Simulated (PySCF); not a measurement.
Geometry:
| atom | x (Å) | y (Å) | z (Å) |
| --- | --- | --- | --- |
| Zr1 | 0.161 | -0.090 | -1.105 |
| N2 | -0.139 | -0.008 | 0.887 |
| C3 | -0.274 | 0.091 | 2.084 |
| S4 | -0.442 | 0.220 | 3.634 |
| Cl5 | 2.455 | -0.083 | -1.515 |
| Cl6 | -0.835 | 1.773 | -2.074 |
| Cl7 | -0.834 | -2.005 | -1.979 |

Geometry: PBE0-D3(BJ)/def2-SVP; GIAO shifts from PySCF, gas phase, scalar relativity only through the core potential, averaged over equivalent atoms.

At B3LYP/pcSseg-1 (def2-TZVP on Zr) (170 basis functions, 23 s wall time on 1 thread of an AMD EPYC 7B13, shared host):
```tsv
atoms	δ (ppm)
N2	248.4
C3	152.9
S4	-211.7
Cl5/Cl6/Cl7	600.7
```

References, each an isolated molecule treated in the same way: 15N (263.54 ppm) against NH3; TMS for 13C (179.24 ppm); CS2 for 33S (485.41 ppm); HCl for 35Cl (930.46 ppm).

**Question.** Predict the values at PBE0/pcSseg-1 (def2-TZVP on Zr) on the same geometry.

**Answer.** 
```tsv
atoms	δ at PBE0/pcSseg-1 (def2-TZVP on Zr)	change
N2	243.2	-5.2
C3	152.7	-0.2
S4	-213.6	-1.9
Cl5/Cl6/Cl7	587.7	-13.0
```

Shifts are taken against calculated references (same method and geometry level): NH3 for 15N (σ = 265.67 ppm); 13C (σ = 184.41 ppm) vs TMS; CS2 for 33S (σ = 495.66 ppm); 35Cl (σ = 943.27 ppm) against HCl.

The largest change is at Cl5/Cl6/Cl7 (chlorine bonded to Zr). Cost: 170 basis functions, 35 s wall time on 1 thread of an AMD EPYC 7B13, shared host.

Zr is described by an effective core potential, so it has no shielding of its own here; spin–orbit effects on the atoms bonded to it, which can be large, are absent, and the values of these neighbours are rough. Experimental scales use liquid or dissolved standards, which lie at an offset from isolated NH3 (liquid NH3: subtract about 20 ppm). Unscaled 15N shifts of sp2 nitrogen come out 20 to 40 ppm too high even then.
